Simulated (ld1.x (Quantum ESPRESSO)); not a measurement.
# LDA (PZ) TM dataset for Ce (Z = 58), fully relativistic all-electron reference.

| Quantity | Value |
| --- | --- |
| Element | cerium |
| Generator | ld1.x (Quantum ESPRESSO) 7.5 |
| Type | norm-conserving Troullier–Martins (Kleinman–Bylander form) |
| Functional | LDA (PZ) |
| Relativity | fully relativistic |
| Frozen core | [Kr] 4d10 |
| Valence charge | 12 |
| Reference configuration | 4f1 5s2 5p6 5d1.5 6s1.5 6p0 |
| Partial waves | 5p (bound): rc 2.95 bohr; 5d (bound): rc 2.75 bohr; 4f (bound): rc 1.10 bohr; 5s (bound): rc 2.55 bohr |
| Local potential | the s channel |
| Core correction | none |

Open shells are filled in proportion to 2j + 1 (rel_dist='average').

Occupied shells without a wave of their own: 6s. They enter only through the test configuration that unscreens the potential.

Does this generation succeed?

No. ld1.x (Quantum ESPRESSO) 7.5 stopped with "run_pseudo: Errors in PS-KS equation": the pseudo-atom solver did not find the valence states with the expected number of nodes, which is the usual sign of a ghost state. Before that it printed "Warning: n=4, l=3 expected 0 nodes, found 1".

Time and hardware: the calculation behind this lasted 2.4 s of wall time on one thread (processor not recorded).
